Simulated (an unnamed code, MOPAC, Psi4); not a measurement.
System: N,N-disilylethenamine, C2H9NSi2 (charge 0, singlet). SMILES: N([SiH3])([SiH3])C=C
Geometry from a B3LYP-D3(BJ)/def2-TZVP (unnamed code) optimisation:
```
N
C 1 1.4036
C 2 1.3338 1 126.76
H 3 1.0796 2 119.74 1 179.50
H 3 1.0826 4 116.94 2 179.98
H 2 1.0852 3 119.00 4 -0.21
Si 1 1.7477 2 120.23 6 -2.76
Si 1 1.7485 2 119.84 6 178.77
H 7 1.4794 1 107.21 2 6.74
H 8 1.4798 1 105.37 2 179.53
H 8 1.4801 10 110.19 1 -120.02
H 8 1.4803 10 109.86 11 -119.87
H 7 1.4803 9 110.13 6 -125.09
H 7 1.4820 9 109.57 6 116.35
```
Charge 0, spin multiplicity 1.

Quantity: vertical ionisation energy to the doublet, in eV. Set-up: open shells spin-unrestricted; each state is the SCF solution reached for its charge and spin; dispersion terms only where a functional's name holds one; frozen cores in correlated levels; 6-311+G** with 5d, 6d on Na to Ar in the unnamed code; no spin-orbit coupling; non-relativistic; PM7 with its own dispersion and hydrogen-bond terms; 6-31G* and kin with 6d, 5d where marked. First-principles rows: single points at B3LYP-D3(BJ) geometries (unnamed code). Semi-empirical rows: differences of heats of formation at the shared geometry for vertical values. A UHF reference is markedly spin-contaminated in at least one set, which strains HF and MP2.

| level | program | vertical ionisation energy to the doublet (eV) |
|---|---|---|
| AM1 | MOPAC | 8.17 |
| PM6 | MOPAC | 8.58 |
| PM7 | MOPAC | 8.13 |
| MNDO | MOPAC | 8.10 |
| PBE/6-31G* | unnamed code | 7.94 |
| PBE/6-311+G** | unnamed code | 8.15 |
| B3LYP/6-31G* | unnamed code | 8.04 |
| wB97X-D/6-31G* | Psi4 | 8.14 |
| MP2/6-31G* | unnamed code | 8.13 |
| PBE/def2-TZVPD | unnamed code | 8.18 |
| PBE0/def2-TZVPD | unnamed code | 8.26 |
| wB97X-V/def2-TZVPD | unnamed code | 8.38 |

No value to compare with is used here. The 9 habitual levels span 7.94 (PBE/6-31G*) to 8.58 eV (PM6); wB97X-V/def2-TZVPD gives 8.38.

The levels are drawn from those run, B3LYP/6-31G* more often than the rest, none by its result; left out are runs that failed, that the program found above a lower state of the same kind, or whose <S^2> lies over 0.5 above the pure value.
